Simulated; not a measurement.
Results of a calculation; reference values are marked as such.
Species: the fermium ion Fm15+. Configuration: [Hg] 5f5 (the NIST ground configuration).

Level of theory: Dirac Kohn-Sham, PBE, spin-unpolarised, spherical densities, point nucleus; open shells are shared between the two j in proportion to 2j + 1; speed of light set to 274.072 atomic units (2 times the physical value, a model run) (a radial shooting solver on a logarithmic mesh with Libxc functionals).

Energy parts (hartree):
| part | energy |
|---|---|
| total | -31927.2561 |
| kinetic | 33431.0245 |
| electron-nucleus | -76227.2307 |
| Hartree | 11368.2450 |
| exchange-correlation | -499.2949 |

Orbitals (lengths in bohr, moments of r in powers of bohr; r(90%) holds 90 % of the orbital's charge):
| orbital | occ. | eigenvalue (hartree) | r(90%) |
|---|---|---|---|
| 1s1/2 | 2 | -4562.218 | 0.0259 |
| 2s1/2 | 2 | -828.8564 | 0.0925 |
| 2p1/2 | 2 | -803.9657 | 0.0816 |
| 2p3/2 | 4 | -765.0469 | 0.0849 |
| 3s1/2 | 2 | -222.6329 | 0.219 |
| 3p1/2 | 2 | -210.4571 | 0.211 |
| 3p3/2 | 4 | -201.4463 | 0.217 |
| 3d3/2 | 4 | -179.5602 | 0.194 |
| 3d5/2 | 6 | -177.2037 | 0.196 |
| 4s1/2 | 2 | -66.45151 | 0.450 |
| 4p1/2 | 2 | -60.69160 | 0.452 |
| 4p3/2 | 4 | -58.25811 | 0.463 |
| 4d3/2 | 4 | -47.86908 | 0.465 |
| 4d5/2 | 6 | -47.28044 | 0.468 |
| 4f5/2 | 6 | -32.97401 | 0.458 |
| 4f7/2 | 8 | -32.79532 | 0.460 |
| 5s1/2 | 2 | -22.59354 | 0.885 |
| 5p1/2 | 2 | -20.19925 | 0.917 |
| 5p3/2 | 4 | -19.54789 | 0.938 |
| 5d3/2 | 4 | -15.41702 | 1.02 |
| 5d5/2 | 6 | -15.27768 | 1.03 |
| 5f5/2 | 2.14286 | -10.21779 | 1.22 |
| 5f7/2 | 2.85714 | -10.18649 | 1.23 |
| 6s1/2 | 2 | -10.17236 | 1.65 |
| 6p1/2 | 0 | -9.24438 | 1.74 |
| 6p3/2 | 0 | -9.05485 | 1.77 |
| 7s1/2 | 0 | -5.90311 | 2.69 |

The highest occupied level is 6s1/2 at -276.80 eV. The density falls to 0.001 e/bohr^3 at r = 2.25 bohr.

Run on one thread of a shared host, so times are rough (Arm Neoverse V2): 0.19 s of CPU time, 0.19 s wall, 15 iterations on 2476 mesh points.
